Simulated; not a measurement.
Basis sets compared for [closo-1-(Me)B6H5]2- (CH8B6²⁻). Charge -2, multiplicity 1. Geometry r2SCAN-D4/def2-SVPD. The program on 4 threads of Intel Xeon on a shared host; times are rough, and most runs start from earlier orbitals.

```xyz
15

B     0.1972    0.1707    0.4819
B    -1.0426   -0.9471   -0.0119
B     0.5795   -1.1245   -0.6191
B    -0.6946   -0.5988   -1.6830
B    -1.0755    0.6973   -0.5837
B     0.5459    0.5188   -1.1902
C     0.7867    0.6777    1.9040
H     1.5234    1.4984    1.7883
H     1.3029   -0.1311    2.4602
H    -0.0068    1.0620    2.5772
H    -1.8337   -1.6771    0.5806
H     1.4103   -2.0298   -0.6242
H    -1.1394   -0.9820   -2.7601
H    -1.8985    1.6094   -0.5575
H     1.3451    1.2561   -1.7625
```

A multiply charged anion in the gas phase is held together partly by the finite basis. At PBE-D4/def2-SVPD, PBE-D4/def2-TZVPD, PBE0-D4/def2-SVPD, PBE0-D4/def2-TZVPD the highest occupied level of the charge -2 singlet lies above zero (up to 4.03 eV). The electron is either unbound and held by the finite basis, or the level is raised by self-interaction error.

```
            level  functions  energy (Eh)  HOMO (eV)  LUMO (eV)  wall time
 PBE-D4/def2-SVPD        204    -191.5933       4.03       6.83      4.7 s
PBE0-D4/def2-SVPD        204    -191.6429       3.13       7.40      5.5 s
```

Q: Estimate the rows for PBE-D4/def2-TZVPD, PBE0-D4/def2-TZVPD.

A: 
```
             level  functions  energy (Eh)  HOMO (eV)  LUMO (eV)  wall time
 PBE-D4/def2-TZVPD        331    -191.7795       3.96       5.78        9 s
PBE0-D4/def2-TZVPD        331    -191.8263       3.09       6.23       14 s
```
